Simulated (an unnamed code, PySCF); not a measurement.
C4H7ClSi, SMILES [SiH3][C@@H]1C=C(Cl)C1. Atoms are numbered in the order given.

```xyz
13

Si    -2.5218    -0.0333     0.3362
C     -0.7560     0.1902     0.9877
C      0.1595     1.0965     0.1701
C      0.9937     0.0888    -0.1336
Cl     2.4214    -0.0324    -1.0924
C      0.2541    -0.9737     0.6385
H     -3.2428    -1.0706     1.1331
H     -2.4669    -0.4631    -1.0917
H     -3.2754     1.2519     0.4311
H     -0.7790     0.4269     2.0668
H      0.1261     2.1574    -0.0806
H      0.7900    -1.3872     1.5072
H     -0.1507    -1.8030     0.0349
```
Charge 0, spin multiplicity 1.

The structure is a stationary point at B3LYP-D3(BJ)/def2-SVP. The structure was generated by enumeration; whether it is a known compound was not checked.

Two levels are set side by side: PBE-D3(BJ)/def2-SVP (unnamed code) and B3LYP-D3(BJ)/def2-SVP (unnamed code). Each level has its own optimised geometry; the coordinates shown are those of the second. Frequencies come from the Hessian of PySCF at each geometry. Differences are taken from unrounded values.

```tsv
quantity	B3LYP-D3(BJ)
mean bond length (Å)	1.420
bond Si1–C2 (Å)	1.895
bond C2–C3 (Å)	1.526
bond C2–C6 (Å)	1.580
bond C3–C4 (Å)	1.343
bond C4–Cl5 (Å)	1.724
bond C4–C6 (Å)	1.507
bond Si1–H7 (Å)	1.494
bond Si1–H8 (Å)	1.492
bond Si1–H9 (Å)	1.493
bond C2–H10 (Å)	1.105
bond C3–H11 (Å)	1.091
bond C6–H12 (Å)	1.101
bond C6–H13 (Å)	1.103
highest harmonic wavenumber (cm⁻¹)	3221
mean harmonic wavenumber (cm⁻¹)	1227
zero-point energy (kcal/mol)	57.90
```

Problem. What does PBE-D3(BJ) give, and how far is it from B3LYP-D3(BJ)? (An estimate is asked for; the answer gives what the named calculation found.)

Solution. 
| quantity | PBE-D3(BJ) | PBE-D3(BJ) minus B3LYP-D3(BJ) |
|---|---|---|
| mean bond length (Å) | 1.426 | 0.007 |
| bond Si1–C2 (Å) | 1.903 | 0.008 |
| bond C2–C3 (Å) | 1.524 | -0.001 |
| bond C2–C6 (Å) | 1.579 | -0.001 |
| bond C3–C4 (Å) | 1.354 | 0.011 |
| bond C4–Cl5 (Å) | 1.723 | -0.001 |
| bond C4–C6 (Å) | 1.508 | 0.001 |
| bond Si1–H7 (Å) | 1.507 | 0.013 |
| bond Si1–H8 (Å) | 1.505 | 0.013 |
| bond Si1–H9 (Å) | 1.506 | 0.013 |
| bond C2–H10 (Å) | 1.113 | 0.008 |
| bond C3–H11 (Å) | 1.099 | 0.008 |
| bond C6–H12 (Å) | 1.109 | 0.008 |
| bond C6–H13 (Å) | 1.111 | 0.008 |
| highest harmonic wavenumber (cm⁻¹) | 3158 | -63 |
| mean harmonic wavenumber (cm⁻¹) | 1192 | -35 |
| zero-point energy (kcal/mol) | 56.25 | -1.65 |

GGA bonds tend to be longer and softer than those of functionals with exact exchange. Differences between two approximate levels are no errors against the true value.
